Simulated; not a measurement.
Species: InH (charge 0, triplet). SMILES: [InH]
Geometry: optimised at B3LYP-D3(BJ)/def2-TZVP.

Property: vertical singlet-triplet gap (E(singlet) - E(triplet); the singlet is one closed-shell determinant, which may describe it poorly; each state is the SCF solution reached for its spin), in eV. Frozen core in correlated methods unless marked; unrestricted references for open shells; no spin-orbit coupling. Frozen are the shells of the preceding noble gas and the d and f shells that filled before the atom's block. Past Kr the def2 sets carry scalar-relativistic core potentials. CBS(X,Y): correlation extrapolated as X^-3; Hartree-Fock from the larger set. The bracket is a focal-point correction in the basis named.

| level | program | vertical singlet-triplet gap (eV) |
|---|---|---|
| HF/def2-SVPD | unnamed code | (withheld) |
| HF/def2-QZVPPD | unnamed code | (withheld) |
| B3LYP/def2-TZVPD | unnamed code | -2.16 |
| CAM-B3LYP/def2-TZVPD | unnamed code | -2.12 |
| MP2/def2-QZVPPD | unnamed code | -1.86 |
| MP2/CBS(def2-TZVPPD,def2-QZVPPD) | unnamed code | -1.88 |
| RI-MP2/def2-QZVPPD | unnamed code | -1.86 |
| SCS-MP2/def2-SVPD | unnamed code | -1.91 |
| SCS-MP2/def2-TZVPPD | unnamed code | (withheld) |
| CCSD/def2-SVPD | unnamed code | (withheld) |
| CCSD/def2-TZVPPD | unnamed code | -1.94 |
| CCSD/def2-QZVPPD | unnamed code | -1.95 |
| CCSD(T)/def2-TZVPPD | unnamed code | -1.94 |
| RI-MP2/CBS(def2-TZVPPD,def2-QZVPPD)+[CCSD(T)-MP2]/def2-QZVPPD | unnamed code | (withheld) |
| CCSD(T)/CBS(def2-TZVPPD,def2-QZVPPD) | unnamed code | -1.95 |

Question: Complete the blanks.

Answer: 
- HF/def2-SVPD, vertical singlet-triplet gap (eV): -1.39
- HF/def2-QZVPPD, vertical singlet-triplet gap (eV): -1.38
- SCS-MP2/def2-TZVPPD, vertical singlet-triplet gap (eV): -1.98
- CCSD/def2-SVPD, vertical singlet-triplet gap (eV): -1.92
- RI-MP2/CBS(def2-TZVPPD,def2-QZVPPD)+[CCSD(T)-MP2]/def2-QZVPPD, vertical singlet-triplet gap (eV): -1.96
